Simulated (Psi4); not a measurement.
Someone meant to run Psi4 with HF/STO-3G on H4Al2Cl4N2, singlet, at a GFN2-xTB geometry (such geometries of metal compounds can be far from the true shape).

The Psi4 input:
```
memory 2 GB

molecule {
0 1
  Al    1.40360769   -0.05099675   -0.00351083
  Al   -1.40345705    0.05111296    0.02057478
  N     0.05092467    1.39002055    0.04211067
  H     0.06737732    2.02949774   -0.75144030
  H     0.07950776    1.97980361    0.87298077
  Cl    2.36981653   -0.07336495    1.78020033
  Cl    2.22593445   -0.09407221   -1.85641160
  N    -0.05000619   -1.38931201    0.06192980
  H    -0.08038873   -2.03953521   -0.72242445
  H    -0.06384576   -1.96772137    0.90113016
  Cl   -2.33802841    0.09788747    1.82059530
  Cl   -2.25837189    0.06904878   -1.81793466
}

set basis sto-3g
set maxiter 3

energy('scf')
print_variables()
```

Output, abridged:

```
   -------------------------
     A         68      68
   -------------------------
    Total      68      68
   -------------------------

  ==> Iterations <==

                           Total Energy        Delta E     RMS |[F,P]|

   @DF-RHF iter SAD: -2402.47160538963999   -2.40247e+03   0.00000e+00
   @DF-RHF iter   1: -2406.65260732042270   -4.18100e+00   5.44717e-03 ADIIS/DIIS
   @DF-RHF iter   2: -2406.77844203110089   -1.25835e-01   1.08854e-03 ADIIS/DIIS
   @DF-RHF iter   3: -2406.78201427730892   -3.57225e-03   2.52167e-04 ADIIS/DIIS

PsiException: Could not converge SCF iterations in 3 iterations.

  Failed to converge.

Traceback (most recent call last):
  File "psi4", line 375, in <module>
  File "<string>", line 33, in <module>
  File "site-packages/psi4/driver/driver.py", line 533, in energy
  File "site-packages/psi4/driver/procrouting/proc.py", line 2760, in run_scf
  File "site-packages/psi4/driver/procrouting/proc.py", line 2047, in scf_helper
  File "site-packages/psi4/driver/procrouting/scf_proc/scf_iterator.py", line 93, in scf_compute_energy
  File "site-packages/psi4/driver/procrouting/scf_proc/scf_iterator.py", line 86, in scf_compute_energy
  File "site-packages/psi4/driver/procrouting/scf_proc/scf_iterator.py", line 609, in scf_iterate

psi4.driver.p4util.exceptions.SCFConvergenceError: Could not converge SCF iterations in 3 iterations.

Printing out the relevant lines from the Psithon --> Python processed input file:
      Cl   -2.25837189    0.06904878   -1.81793466
    """)
    core.IO.set_default_namespace("")
    core.set_global_option("BASIS", "sto-3g")
    core.set_global_option("MAXITER", 3)
--> energy('scf')
    print_variables()

!-----------------------------------------------------!
!                                                     !
!  Could not converge SCF iterations in 3 iterations. !
!                                                     !
!-----------------------------------------------------!
```

### Question
Diagnose this run.

### Answer
maxiter is too small. The run doesn't converge: `Could not converge SCF iterations in 3 iterations.`. Mend: leave the default.
```diff
 set basis sto-3g
-set maxiter 3
```
The mended run converges to -2406.78237 Eh.
